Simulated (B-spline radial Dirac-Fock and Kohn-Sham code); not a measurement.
Model: Dirac-Fock ΔSCF + Breit + QED. Program: a radial finite-basis atomic code. Correlation and solid-state effects are left out.

Question: Identify the element and charge state from the binding energies below (tabulated ground configuration; the least bound level is included).

```
level  binding energy (eV)
    K             181300.6
   L1              45134.3
 L2,3              38625.8
```

Answer: Bh⁹⁸⁺: Z = 107 with 9 electrons, [He] 2s2 2p5. The hydrogen-like estimate √(E/Ry) = 115.4 for the K level lies 8.4 above Z (screening lowers it, relativity raises it); the outermost level, at 38625.8 eV, fixes the charge.

Question: Identify the element and charge state from the binding energies below (tabulated ground configuration; the least bound level is included).

| level | binding energy (eV) |
| --- | --- |
| K | 13028.6 |
| L1 | 2031.7 |
| L2 | 1848.9 |
| L3 | 1807.7 |
| M1 | 552.2 |
| M3 | 478.4 |
| M4,5 | 379.8 |

Answer: Se¹²⁺: Z = 34 with 22 electrons, [Ar] 3d4. The hydrogen-like estimate √(E/Ry) = 30.9 for the K level lies 3.1 below Z; the outermost level, at 379.8 eV, fixes the charge.

Values without a named source are computed, but for edge energies of neutral atoms, which are taken from tables.
